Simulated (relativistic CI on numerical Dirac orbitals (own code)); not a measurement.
Ra³⁺: q coefficients and field-shift factors

Calculated at this level of theory: Dirac-Coulomb-Breit CI, separate exchange-only KLI orbitals for each configuration, valence Slater integrals scaled by 0.85, P86 correlation energy added to each configuration, derivatives by finite differences, QED left out (own radial code, finite nucleus).

Configuration list (outside the closed core [Xe] 4f14 5d10): 6s²6p⁵, 6s²6p⁴6d, 6s6p⁶, 6s²6p⁴6f, 6s²6p⁴7s, 6s²6p⁴5f. Double excitations out of closed p, d and f shells are left out; levels of such configurations are missing from the list, as are those of other unlisted configurations, and high levels can miss mixing partners.

With x = (α/α₀)² − 1 an excitation energy changes as ω = ω₀ + qx; K = 2q/ω₀ is the relative enhancement. Terms are leading LS components, so labels can repeat. The field-shift factor is F = δν/δ⟨r²⟩ for the transition from the lowest level.

Lowest level 6s²6p⁵ ²P°3/2.

```
           Level  ω₀ (cm⁻¹)  q (cm⁻¹)  F (GHz/fm²)
   6s²6p⁵ ²P°1/2    49918.6     71090        -27.2
  6s²6p⁴6d ⁴D3/2   134280.6    -278.6         19.3
  6s²6p⁴6d ⁴D5/2   134697.6      1279         18.8
  6s²6p⁴6d ²P1/2   135924.3      1150         14.1
  6s²6p⁴6d ⁴D7/2   136505.5      2617         19.4
  6s²6p⁴6d ⁴F9/2   140105.2     756.5         21.1
  6s²6p⁴6d ²P1/2   140289.5     15320        -25.6
  6s²6p⁴6d ²F7/2   141971.4     -1003         20.2
  6s²6p⁴6d ²D3/2   145555.4    -13770         60.3
  6s²6p⁴7s ⁴P5/2   147015.0    -30150          102
  6s²6p⁴7s ²P3/2   154387.9    -13350         55.8
 6s²6p⁴5f ⁴F°5/2   156908.2     23050        0.536
  6s²6p⁴6d ²D5/2   157193.7    -791.3           28
 6s²6p⁴5f ⁴F°7/2   157247.4     24060        0.573
 6s²6p⁴5f ⁴F°9/2   158600.3     24150         1.45
 6s²6p⁴5f ²D°3/2   158890.3     22520         1.08
  6s²6p⁴6d ²D3/2   161928.7      4857         22.4
6s²6p⁴5f ⁴G°11/2   162091.4     21010         3.23
  6s²6p⁴6d ²D5/2   162946.9     11100         16.9
 6s²6p⁴5f ²G°9/2   163775.9     21010          2.1
 6s²6p⁴5f ⁴D°1/2   163952.4     21190         1.82
  6s²6p⁴7s ²S1/2   164084.2    -28660         99.7
 6s²6p⁴5f ⁴D°3/2   168110.6     21840         3.06
```

Correlation outside the listed configurations is missing or only estimated: errors of thousands of cm⁻¹ between configurations and terms are usual at this charge. Rates and lifetimes follow the computed energies and can be off by large factors. The fine structure of a lone outer electron comes out too small, for d and f at times inverted, and misplaced configurations move strength between like terms.

Task: Which transition from the lowest level has the largest |K|?

Result: 6s²6p⁵ ²P°1/2 at 49918.6 cm⁻¹, K = 2.85.
